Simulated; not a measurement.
Reactions of `[CH3][AlH][CH]=O`.

Calculated with an electronic-structure code (gas phase, PBE0-D4/def2-TZVP geometries, no zero-point term in ΔE). CCSD(T)/CBS adds triple-zeta CCSD(T) − MP2 to the extrapolated MP2 energy (def2 sets, frozen cores). This one scheme is used for every species. DFT in def2-TZVPP. Each species was taken in one conformer, which may not be the lowest.

| reaction | CCSD(T)/CBS(def2) (kJ/mol) |
| --- | --- |
| `[CH3][AlH][CH]=O` + H₂O → `[CH3][AlH][OH]` + `C=O` | ? |
| `[CH3][AlH][CH]=O` + `CB(C)O` → `CB(C)OC=O` + `[CH3][AlH2]` | ? |
| `[CH3][AlH][CH]=O` + `[BH2][AlH2]` → `[BH2][AlH][AlH][CH3]` + `C=O` | -25 |
| `[CH3][AlH][CH]=O` + H₂ → `[CH3][AlH2]` + `C=O` | -34 |
| `[CH3][AlH][CH]=O` + H₂S → `[CH3][AlH][SH]` + `C=O` | -143 |
| `[CH3][AlH][CH]=O` + `NBO` → `[CH3][AlH][O]BN` + `C=O` | -164 |

Fill in the missing values. (Best estimate.)

The calculation gave: `[CH3][AlH][CH]=O` + H₂O → `[CH3][AlH][OH]` + `C=O`: -160.4 kJ/mol; `[CH3][AlH][CH]=O` + `CB(C)O` → `CB(C)OC=O` + `[CH3][AlH2]`: -18.7 kJ/mol.

Largest T1 diagnostic: 0.015, for `C=O`.

Wall times of runs on species here (2 to 13 atoms): PBE0-D4/def2-TZVPP single point (14 runs), 0.05 to 4.3 s each; PBE0-D4/def2-TZVP vibrational analysis (13 runs), 0.15 s to 3.7 min each. They ran on 2 to 4 threads of Arm Neoverse V1 or Intel Xeon Platinum 8488C (where recorded). Some hosts were shared with other jobs. The program was a development build.
